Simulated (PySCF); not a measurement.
**Steps of a relaxation of Dy(OCH3)3(H2O)**

Dy(OCH3)3(H2O) (singlet in the valence; each metal's 4f electrons, 9 of them, lie in its core potential, out of spins and levels). PySCF 2.14.0, RKS PBE0, Dy lcecp-1-SVP with ECP55, O def2-SVP, C def2-SVP, H def2-SVP; non-relativistic Hamiltonian with scalar-relativistic core potentials where named; density fitting; no spin-orbit coupling. Origin of the start: template. Columns: position (Å) and force (eV/Å). Energies are counted from the last step; some of the 33 steps are shown. Forces carry noise of the integration grid, about 0.01 to 0.03 eV/Å.

Run from Python with OMP_NUM_THREADS=4. Where DIIS fails, smearing, a level shift and second-order steps follow.
It took 8.6 min on 4 threads of Arm Neoverse N1, on a shared host, from the converged density of the start.

```xyz
19
step 0  E = 0.320 eV
Dy   -0.0856    0.0856   -0.0856     0.62   -0.62    0.60
O     1.1014    1.2726    1.1014     0.32    0.83    0.28
C     1.9154    2.0866    1.9154    -1.21   -1.31   -1.20
H     2.5447    2.7159    1.2861     0.45    0.42   -0.09
H     1.2861    2.7159    2.5447    -0.09    0.42    0.44
H     2.5447    1.4573    2.5447     0.41   -0.09    0.41
O    -1.2726   -1.1014    1.1014    -0.83   -0.32    0.28
C    -2.0866   -1.9154    1.9154     1.31    1.21   -1.20
H    -2.7159   -2.5447    1.2861    -0.42   -0.45   -0.09
H    -1.4573   -2.5447    2.5447     0.09   -0.41    0.41
H    -2.7159   -1.2861    2.5447    -0.42    0.09    0.44
O     1.1014   -1.1014   -1.2726     0.31   -0.31   -0.80
C     1.9154   -1.9154   -2.0866    -1.21    1.21    1.34
H     1.7056   -1.7056   -3.1355     0.08   -0.08   -0.61
H     2.9643   -1.7056   -1.8768     0.59   -0.08   -0.08
H     1.7056   -2.9643   -1.8768     0.08   -0.59   -0.08
O    -1.4987    1.4987   -1.4987    -0.33    0.33   -0.30
H    -1.2948    2.3838   -1.8393     0.03   -0.23    0.13
H    -2.3838    1.2948   -1.8393     0.23   -0.03    0.13
```

```xyz
19
step 11  E = 0.006 eV
Dy    0.0879   -0.0879    0.0845     0.05   -0.05    0.04
O     1.1431    1.3804    1.0932    -0.02   -0.01   -0.01
C     1.9050    2.2281    1.8608     0.02    0.02    0.02
H     2.5651    2.8761    1.2468    -0.01   -0.01    0.00
H     1.2854    2.9070    2.4836     0.00   -0.01   -0.01
H     2.5697    1.6813    2.5615    -0.01    0.00   -0.01
O    -1.3804   -1.1431    1.0932     0.01    0.02   -0.01
C    -2.2281   -1.9050    1.8608    -0.02   -0.02    0.02
H    -2.8761   -2.5651    1.2468     0.01    0.01    0.00
H    -1.6813   -2.5697    2.5615     0.00    0.01   -0.01
H    -2.9070   -1.2854    2.4836     0.01    0.00   -0.01
O     1.1415   -1.1415   -1.3463    -0.01    0.01    0.01
C     1.9065   -1.9065   -2.1922     0.02   -0.02   -0.02
H     1.6925   -1.6925   -3.2603     0.00    0.00    0.01
H     2.9944   -1.7361   -2.0510    -0.01    0.00    0.00
H     1.7361   -2.9944   -2.0510     0.00    0.01    0.00
O    -1.3408    1.3408   -1.2482    -0.01    0.01   -0.01
H    -1.1210    2.2197   -1.5773    -0.01    0.01   -0.01
H    -2.2197    1.1210   -1.5773    -0.01    0.01   -0.01
```

```xyz
19
step 21  E = 0.003 eV
Dy    0.1183   -0.1183    0.0551     0.00    0.00    0.00
O     1.1321    1.3782    1.0643     0.00   -0.01   -0.01
C     1.8972    2.2398    1.8134     0.00    0.01    0.00
H     2.6194    2.8104    1.1943     0.01    0.01   -0.01
H     1.2830    2.9890    2.3542    -0.02    0.01    0.00
H     2.4945    1.7124    2.5842     0.01   -0.01    0.01
O    -1.3782   -1.1321    1.0643     0.01    0.00   -0.01
C    -2.2398   -1.8972    1.8134    -0.01    0.00    0.00
H    -2.8104   -2.6194    1.1943    -0.01   -0.01   -0.01
H    -1.7124   -2.4945    2.5842     0.01   -0.01    0.01
H    -2.9890   -1.2830    2.3542    -0.01    0.02    0.00
O     1.1937   -1.1937   -1.3410    -0.01    0.01    0.01
C     1.9538   -1.9538   -2.1960     0.01   -0.01   -0.01
H     1.7324   -1.7324   -3.2608     0.00    0.00    0.00
H     3.0418   -1.7835   -2.0598     0.00    0.00    0.00
H     1.7835   -3.0418   -2.0598     0.00    0.00    0.00
O    -1.3495    1.3495   -1.2164    -0.11    0.11   -0.05
H    -1.2001    2.2973   -1.3345     0.00   -0.11    0.03
H    -2.2973    1.2001   -1.3345     0.11    0.00    0.03
```

Task: Where does the relaxation end?

Result: It converges at step 32 in Cs:
```xyz
19
step 32  E = 0
Dy    0.1335   -0.1335    0.0018
O     1.1365    1.3728    1.0080
C     1.8810    2.2440    1.7676
H     2.6524    2.7727    1.1702
H     1.2557    3.0284    2.2432
H     2.4185    1.7315    2.5914
O    -1.3728   -1.1365    1.0080
C    -2.2440   -1.8810    1.7676
H    -2.7727   -2.6524    1.1702
H    -1.7315   -2.4185    2.5914
H    -3.0284   -1.2557    2.2432
O     1.2198   -1.2198   -1.3763
C     1.9977   -1.9977   -2.1999
H     1.7983   -1.7983   -3.2729
H     3.0823   -1.8237   -2.0436
H     1.8237   -3.0823   -2.0436
O    -1.3880    1.3880   -1.1470
H    -1.2471    2.3418   -1.1030
H    -2.3418    1.2471   -1.1030
```

Task: How did the contacts change?

Result: 
```csv
contact,start (Å),end (Å)
Dy1–O2 (OCH3),2.056,2.071
Dy1–O7 (OCH3),2.056,2.071
Dy1–O12 (OCH3),2.056,2.064
Dy1–O17 (H2O),2.448,2.439
```


A frequency check found unstable modes (4, the lowest at -57 cm⁻¹), so the relaxed geometry is probably a saddle point. An lcecp potential fixes the number of 4f electrons, so in runs with it no electron can move into or out of that shell.
